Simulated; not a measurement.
**Ligand exchange: C2H7NSn + SiH2(CH3)(OH) → C2H6OSn + SiH2(CH3)(NH2)**

Species: C2H7NSn `C[CH2][Sn][NH2]`, singlet; SiH2(CH3)(OH), singlet; C2H6OSn `C[CH2][Sn][OH]`, singlet; SiH2(CH3)(NH2), singlet. The partners trade NH2 for OH: Sn–NH2 and Si–OH bonds give way to Sn–OH and Si–NH2.

Shapes, held fixed at every level: PBE0-D4/def2-TZVP. Flexible molecules stand in one conformer, not always the lowest. Programs: an electronic-structure code. The zero-point and thermal change to 298 K, harmonic and unscaled (PBE0-D4/def2-TZVP), is -0.9 kJ/mol.

| level | kind | ΔH(298 K) (kJ/mol) | less CCSD(T)/def2-TZVPP | core time (sum over the molecules) |
| --- | --- | --- | --- | --- |
| HF/def2-SVP | Hartree–Fock | +22.3 | -2.6 | – |
| SPW92/def2-TZVPP | LDA | +17.9 | -7.0 | 19 s |
| PBE-D4/def2-TZVPP | GGA | +16.3 | -8.6 | 39 s |
| PBE0-D4/def2-TZVPP | global hybrid | +19.7 | -5.2 | 39 s |
| r2SCAN0-D4/def2-TZVPP | global hybrid | +22.6 | -2.3 | 56 s |
| CCSD(T)/def2-SVP | coupled cluster or CI | +22.1 | -2.8 | 81 s |
| CCSD/def2-SVP | coupled cluster or CI | +21.6 | -3.3 | – |
| CCSD(T)/def2-TZVPP | coupled cluster or CI | +24.9 | 0.0 | 16 min |

The highest level, CCSD(T)/def2-TZVPP, gives ΔH(298 K) = +24.9 kJ/mol; the levels span +16.3 to +24.9. The column of differences is taken from that level and isn't an error. No measured value is set beside it here. For atoms past krypton def2 sets carry core potentials with scalar relativity. Outer-core shells of Sn are correlated in most correlated rows, in sets that cover them unevenly. Core time is wall time times threads, on shared x86 and Arm servers, and rough.

Timing: 28 timed runs behind this (inputs of 9 to 11 atoms) took 1.3 s to 3 min of wall time each (median 4.7 s), on 2 to 4 threads of AMD EPYC 7R13 or Arm Neoverse V2 (where recorded), plus one NVIDIA H100 GPU for 2 of the runs. Some hosts and some GPUs were shared, so the times are rough. The program was a development build.
